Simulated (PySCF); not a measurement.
Po (polonium, neutral) across methods

[Xe] 4f14 5d10 6s1 6p5, high-spin 3P determinant (an excited configuration). Computed with PySCF 2.14 in x2c-QZVPPall, with the spin-free X2C one-electron Hamiltonian (Gaussian nucleus).

| method | E (hartree) | mean ε 6s α (eV) | mean ε 6p α (eV) | mean ε 6p β (eV) | Σ⟨r²⟩ (bohr²) | ⟨S²⟩ |
| --- | --- | --- | --- | --- | --- | --- |
| PBE | -22197.79 | -18.315 | -6.788 | -5.672 | 78.04 | 2.006 |
| PBE0 | -22197.46 | -20.369 | -7.970 | -6.382 | 77.91 | 2.010 |
| r2SCAN | -22197.68 | -19.235 | -7.236 | -5.740 | 77.79 | 2.017 |
| LDA | -22184.61 | -18.530 | -6.899 | -5.874 | 77.77 | 2.004 |
| UHF | -22191.39721 | -25.819 | -10.930 | -7.408 | 79.80 | 2.049 |

Spin-orbit coupling, absent here, splits the open shell strongly.
